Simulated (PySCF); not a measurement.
PySCF was given this input:
```python
from pyscf import gto, scf, dft

mol = gto.M(
    atom='''
Si    0.72725163    0.49123376    0.48972536
N     0.33244968   -1.09310964   -0.02731586
C     1.24547424   -2.19902988    0.15366906
C    -0.84673019   -1.52011947   -0.73615914
H     0.74748293   -2.95930889    0.85976787
H     1.49056301   -2.64139898   -0.77542832
H     2.13327501   -1.85803583    0.69184260
H    -0.56488816   -1.96473547   -1.71334892
H    -1.40214963   -2.30167478   -0.10597983
H    -1.52800655   -0.65709167   -0.89825190
Si   -0.85441076    1.98398153   -0.10943421
H    -1.22977323    2.61283687    1.24576123
H    -2.16783537    1.90098965   -0.69973992
H    -0.13072206    3.04957029   -0.82566784
''',
    basis='sto-3g',
    verbose=4,
)

mf = dft.RKS(mol)
mf.xc = 'b3lyp'
mf.kernel()
g = mf.nuc_grad_method()
grad = g.kernel()
```

**Question.** Estimate the Mulliken (on the basis functions themselves) charges in atom order that PySCF with B3LYP/STO-3G, gradient returns for this input.

**Answer.** Si1 0.35, N2 -0.39, C3 -0.14, C4 -0.13, H5 0.07, H6 0.09, H7 0.09, H8 0.07, H9 0.07, H10 0.08, Si11 0.28, H12 -0.15, H13 -0.14, H14 -0.14

**Question.** What is the computed number of basis functions (B3LYP/STO-3G, gradient)?

**Answer.** 42

**Question.** What dipole moment does B3LYP/STO-3G, gradient give?

**Answer.** 2.63 D

**Question.** Give the nuclear repulsion energy at the level B3LYP/STO-3G, gradient.

**Answer.** 277.7393 Eh
